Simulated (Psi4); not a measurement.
C₂H₆BO₃, charge -1, singlet, at a GFN2-xTB geometry (a state made from the parent by changing its charge) (a gas-phase anion, which may not be bound at this level). Base run: Psi4 with HF/STO-3G.

Psi4 was given this input:
```
memory 2 GB

molecule {
-1 1
  C     1.86824948   -0.30632039    1.03561781
  O     0.51275757   -0.29935670    0.76905675
  B     0.12130218    0.25816684   -0.55894302
  O     0.91840150    0.70843507   -1.42542139
  O    -1.32698578    0.19609914   -0.68721976
  C    -2.07951530   -0.32537338    0.34786042
  H     2.08911709    0.29078352    1.93715027
  H     2.42340251    0.11585127    0.18763297
  H     2.22281646   -1.33601015    1.21477582
  H    -3.14001932   -0.28270707    0.05549404
  H    -1.81752326   -1.37154560    0.56559103
  H    -1.95009571    0.24153639    1.28187683
}

set basis sto-3g

energy('scf')
print_variables()
```

Variants of this job, named by their change:

| change | E (Eh) | core-seconds (rough) |
|---|---|---|
| base | -324.18097 | 3 |
| functional = cam-b3lyp | -325.77993 | 9 |
| functional = scan | -325.86125 | 10 |
| functional = tpss | -326.04513 | 20 |
| functional = hse06 | -325.64922 | 20 |
| functional = wb97m-v | -325.92964 | 200 |
| functional = b3lyp | -325.94166 | 9 |
| functional = m06-l | -325.89521 | 10 |
| functional = blyp | -325.79495 | 8 |
| functional = dsd-pbep86 | -325.03711 | 8 |
| functional = pbe0 | -325.62340 | 7 |
| functional = m11 | -325.29650 | 10 |
| functional = wb97x-v | -325.88006 | 200 |

Total energies compare only within one method and basis.

A gas-phase anion may not be bound at this level; its values then depend on the basis.
